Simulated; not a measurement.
Values are calculated unless marked as measured or tabulated.
Excited configurations of neutral radium: one electron is placed in a higher orbital outside [Rn] 7s1. The ground configuration is [Rn] 7s2. Code: a radial shooting solver on a logarithmic mesh with Libxc functionals. Model: scalar-relativistic Kohn-Sham, PBE, spin-unpolarised, spherical densities, finite nucleus; Fermi nuclear charge, rms radius 5.7211 fm. Excitation = E - E(ground); binding = E(ion) - E, where the ion is the core of charge +1; n* = 1/sqrt(2 binding) in atomic units, and the quantum defect is n - n*.

| outer orbital | excitation (eV) | binding (eV) | n* | quantum defect | eigenvalue (eV) | <r> (bohr) |
|---|---|---|---|---|---|---|
| 5f | 4.435 | 1.007 | 3.676 | 1.324 | -0.380 | 14.84 |
| 6d | 1.975 | 3.468 | 1.981 | 4.019 | -1.128 | 4.526 |
| 7p | 2.336 | 3.106 | 2.093 | 4.907 | -1.614 | 6.575 |
| 7d | 4.038 | 1.404 | 3.113 | 3.887 | -0.710 | 12.57 |

Estimate the row for 7f.

Answer. excitation (eV) 4.828; binding (eV) 0.614; n* 4.707; quantum defect 2.293; eigenvalue (eV) -0.351; <r> (bohr) 30.92. The Delta-SCF ionisation energy is 5.442 eV (NIST Atomic Spectra Database: 5.278 eV, measured). Self-interaction in the functional shifts the binding energies and quantum defects, so they are the method's values and not measured ones. Spin polarisation and multiplet splitting are left out, so open shells lie too high by an amount that depends on their filling.

Beside tabulated values, note that spin-unpolarised runs miss the spin-polarisation part of the exchange energy of open shells, and scalar-relativistic runs lack spin-orbit coupling.

Timing: 7 timed runs behind this took 0.22 to 0.63 s of wall time each (median 0.24 s), on one thread (processor not recorded).
